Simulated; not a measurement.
# Molecular dynamics of CH$_{2}$SeSi

input.yaml

```yaml
crystal:
  periodic: [false, false, false]
  atoms:
    - { symbol: C, position_ang: [-0.231439, -0.897767, 1.026441] }
    - { symbol: Si, position_ang: [-0.010875, 0.520795, -0.081161] }
    - { symbol: Se, position_ang: [1.677546, -0.922874, -0.008113] }
    - { symbol: H, position_ang: [-1.13656, -0.609917, -0.375693] }
    - { symbol: H, position_ang: [-0.298673, 1.909772, -0.561475] }
magnetization:
  spin_polarized: true
basis:
  gaussian: { orbitals: def2-SVP }
hamiltonian:
  xc: pbe
  dispersion: d4
md:
  timestep: 0.5
  n_steps: 200
  ensemble: nve
  temperature: 100.0
  initial_velocities: maxwell_boltzmann
  seed: 3917
```

Command:

```bash
$ dft run input.yaml --threads 2 --pin off --max-ram 3072MiB --backend cpu --events-out ev --progress --plain --runs-dir out
```

It starts at the highest image of a converged band, a first-order saddle point between two minima.

Output, in part (step lines, the closing report, with atoms numbered from 0):

```
md step     0: t =     0.00 fs  T =   100.0 K  F+E_penalty+E_count = -74265.42479942 eV  E_kin = 0.038778 eV  conserved = -74265.38602142 eV  (59 SCF iters)
md step     1: t =     0.50 fs  T =    98.1 K  F+E_penalty+E_count = -74265.42403688 eV  E_kin = 0.038027 eV  conserved = -74265.38600987 eV  (35 SCF iters)
md step     2: t =     1.00 fs  T =    92.7 K  F+E_penalty+E_count = -74265.42192301 eV  E_kin = 0.035931 eV  conserved = -74265.38599200 eV  (36 SCF iters)
md step     3: t =     1.50 fs  T =    84.4 K  F+E_penalty+E_count = -74265.41871618 eV  E_kin = 0.032746 eV  conserved = -74265.38597046 eV  (36 SCF iters)
md step     4: t =     2.00 fs  T =    74.3 K  F+E_penalty+E_count = -74265.41473999 eV  E_kin = 0.028793 eV  conserved = -74265.38594716 eV  (30 SCF iters)
md step     5: t =     2.50 fs  T =    63.0 K  F+E_penalty+E_count = -74265.41034777 eV  E_kin = 0.024423 eV  conserved = -74265.38592435 eV  (29 SCF iters)
md step     6: t =     3.00 fs  T =    51.5 K  F+E_penalty+E_count = -74265.40589004 eV  E_kin = 0.019987 eV  conserved = -74265.38590353 eV  (29 SCF iters)
md step     7: t =     3.50 fs  T =    40.8 K  F+E_penalty+E_count = -74265.40169029 eV  E_kin = 0.015804 eV  conserved = -74265.38588581 eV  (29 SCF iters)
[... lines left out ...]
Total energy: -74266.39135553 eV, -2729.2395427476 hartree
Atom 0 at    -0.913690    -0.573845     1.001660 Å, force    -1.391008    -5.301956     0.436424 eV/Å
Atom 1 at     0.052726     0.374709     0.005892 Å, force     0.381694     1.861407    -1.608344 eV/Å
Atom 2 at     1.759570    -0.902681    -0.051335 Å, force     0.421425    -0.019631     0.074958 eV/Å
Atom 3 at    -1.089968    -1.813214     0.740821 Å, force     0.111582     3.383861     1.072871 eV/Å
Atom 4 at    -0.413972     1.741604    -0.421982 Å, force     0.476308     0.076319     0.024091 eV/Å
Dipole moment:    -0.133948     0.179528    -0.264814 e Å
```

The steps, from the saved trajectory:

| time (fs) | T (K) | potential energy less start (eV) | conserved less start (meV/atom) |
| --- | --- | --- | --- |
| 0 | 100 | 0.000 | 0.00 |
| 3 | 52 | 0.019 | 0.02 |
| 6 | 17 | 0.032 | 0.03 |
| 9 | 61 | 0.015 | 0.02 |
| 12 | 80 | 0.008 | 0.00 |
| 15 | 27 | 0.028 | 0.04 |
| 18 | 87 | 0.005 | 0.03 |
| 21 | 245 | -0.056 | 0.04 |
| 24 | 626 | -0.203 | 0.14 |
| 27 | 1845 | -0.677 | 0.02 |
| 30 | 2930 | -1.097 | 0.09 |
| 33 | 3965 | -1.504 | -0.99 |
| 36 | 2511 | -0.934 | 0.13 |
| 39 | 2932 | -1.098 | 0.05 |
| 42 | 4163 | -1.579 | -0.58 |
| 45 | 4415 | -1.679 | -1.18 |
| 48 | 2700 | -1.007 | 0.17 |
| 51 | 3021 | -1.133 | -0.11 |
| 54 | 3483 | -1.315 | -0.55 |
| 57 | 2777 | -1.041 | -0.59 |
| 60 | 1521 | -0.551 | 0.08 |
| 63 | 746 | -0.250 | 0.10 |
| 66 | 1005 | -0.351 | 0.03 |
| 69 | 1540 | -0.561 | -0.55 |
| 72 | 1612 | -0.585 | 0.18 |
| 75 | 2553 | -0.953 | -0.45 |
| 78 | 1566 | -0.568 | 0.15 |
| 81 | 2434 | -0.906 | -0.11 |
| 84 | 2665 | -0.994 | 0.05 |
| 87 | 3188 | -1.203 | -1.15 |
| 90 | 1872 | -0.686 | 0.28 |
| 93 | 3199 | -1.204 | -0.49 |
| 96 | 3056 | -1.141 | 1.07 |
| 99 | 3316 | -1.250 | -0.66 |

All steps were run. The conserved energy stayed within 1.5 meV per atom of its start (net change -0.011 meV per atom), so the integration is sound. The kinetic energy rose, since the run started high on the potential surface and went downhill. A run of 0.1 ps of so small a system gives no equilibrium averages.

Between its relaxed ends the band would form Si2–H4 and break C1–H4. These pairs go: Si2–H4 1.62 → 2.58 Å, C1–H4 1.69 → 1.28 Å. In the last frame they stand as before the step (other bonds may differ from the relaxed reactants and products). These pairs come and go: their bonding changes 10 times, last at 80 of 100 fs, so the outcome isn't settled. Also parted: C1–Se3 2.17 → 2.89 Å. It ends as one piece, CH2SeSi. Pairs count as bonded within 1.25 times the sum of covalent radii (0.12 Å more for H–H).

Last frame:

```xyz
5
Properties=species:S:1:pos:R:3
C -0.914 -0.574 1.002
Si 0.053 0.375 0.006
Se 1.760 -0.903 -0.051
H -1.090 -1.813 0.741
H -0.414 1.742 -0.422
```

The run took 16 min on 2 threads of AMD EPYC (Zen 3) (shared host), peak memory 0.17 GiB.
